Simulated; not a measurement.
Results of a calculation; reference values are marked as such.
Ionisation ladder of calcium, from Ca I to Ca XX. Each ion is in the ground configuration listed by NIST, and IE = E(next ion) - E(this ion), with E = 0 for the bare nucleus. Code: a radial shooting solver on a logarithmic mesh with Libxc functionals. Model: scalar-relativistic Kohn-Sham, exchange-only LDA, spin-polarised, spherical densities, point nucleus; open shells are filled with parallel spins first.

Ca I: configuration [Ar] 4s2; E (hartree) -677.11453; IE, Delta-SCF (eV) 5.152; IE, NIST (eV) 6.113; kind exp.; error (eV) -0.961
Ca II: configuration [Ar] 4s1; E (hartree) -676.92518; IE, Delta-SCF (eV) 11.521; IE, NIST (eV) 11.872; kind exp.; error (eV) -0.350
Ca III: configuration [Ar]; E (hartree) -676.50178; IE, Delta-SCF (eV) 49.260; IE, NIST (eV) 50.913; kind exp.; error (eV) -1.654
Ca IV: configuration [Ne] 3s2 3p5; E (hartree) -674.69152; IE, Delta-SCF (eV) 65.404; IE, NIST (eV) 67.273; kind semi-emp.; error (eV) -1.869
Ca V: configuration [Ne] 3s2 3p4; E (hartree) -672.28796; IE, Delta-SCF (eV) 82.132; IE, NIST (eV) 84.3; kind semi-emp.; error (eV) -2.208
Ca VI: configuration [Ne] 3s2 3p3; E (hartree) -669.26967; IE, Delta-SCF (eV) 106.43; IE, NIST (eV) 108.8; kind semi-emp.; error (eV) -2.3
Ca VII: configuration [Ne] 3s2 3p2; E (hartree) -665.35838; IE, Delta-SCF (eV) 126.00; IE, NIST (eV) 127.2; kind semi-emp.; error (eV) -1.2
Ca VIII: configuration [Ne] 3s2 3p1; E (hartree) -660.72804; IE, Delta-SCF (eV) 145.96; IE, NIST (eV) 147.2; kind exp.; error (eV) -1.3
Ca IX: configuration [Ne] 3s2; E (hartree) -655.36399; IE, Delta-SCF (eV) 186.41; IE, NIST (eV) 188.5; kind semi-emp.; error (eV) -2.1
Ca X: configuration [Ne] 3s1; E (hartree) -648.51345; IE, Delta-SCF (eV) 210.98; IE, NIST (eV) 211.28; kind semi-emp.; error (eV) -0.3
Ca XI: configuration [Ne]; E (hartree) -640.76002; IE, Delta-SCF (eV) 589.56; IE, NIST (eV) 591.6; kind semi-emp.; error (eV) -2.0
Ca XII: configuration [He] 2s2 2p5; E (hartree) -619.09402; IE, Delta-SCF (eV) 655.65; IE, NIST (eV) 658; kind semi-emp.; error (eV) -2.5
Ca XIII: configuration [He] 2s2 2p4; E (hartree) -594.99925; IE, Delta-SCF (eV) 722.24; IE, NIST (eV) 729; kind semi-emp.; error (eV) -6.4
Ca XIV: configuration [He] 2s2 2p3; E (hartree) -568.45754; IE, Delta-SCF (eV) 818.01; IE, NIST (eV) 817; kind semi-emp.; error (eV) +0.8
Ca XV: configuration [He] 2s2 2p2; E (hartree) -538.39612; IE, Delta-SCF (eV) 893.12; IE, NIST (eV) 894.0; kind semi-emp.; error (eV) -0.9
Ca XVI: configuration [He] 2s2 2p1; E (hartree) -505.57463; IE, Delta-SCF (eV) 968.49; IE, NIST (eV) 973.7; kind semi-emp.; error (eV) -5.2
Ca XVII: configuration [He] 2s2; E (hartree) -469.98340; IE, Delta-SCF (eV) 1078.3; IE, NIST (eV) 1086.8; kind semi-emp.; error (eV) -8.5
Ca XVIII: configuration [He] 2s1; E (hartree) -430.35822; IE, Delta-SCF (eV) 1154.9; IE, NIST (eV) 1157.7; kind theory; error (eV) -2.8
Ca XIX: configuration [He]; E (hartree) -387.91649; IE, Delta-SCF (eV) 5108.5; IE, NIST (eV) 5128.9; kind theory; error (eV) -20.4
Ca XX: configuration 1s1; E (hartree) -200.18354; IE, Delta-SCF (eV) 5447.3; IE, NIST (eV) 5469.9; kind theory; error (eV) -22.6

Reference values: NIST Atomic Spectra Database (exp. = measured, semi-emp. = semi-empirical, theory = theoretical value adopted there). Errors are taken from the NIST values before rounding. The ionisation energy per charge of the ion left behind rises most, in proportion, at Ca XIX ([He]), from 64.161 to 268.87 eV. Against the entries that are not theoretical the mean signed error is -2.1 % and the largest -15.7 %. Open shells are spherical and high-spin; term and fine-structure splittings are not resolved.

Timing: 20 timed runs behind this needed 0.02 to 0.12 s of wall time each (median 0.08 s), on one thread (processor not recorded).
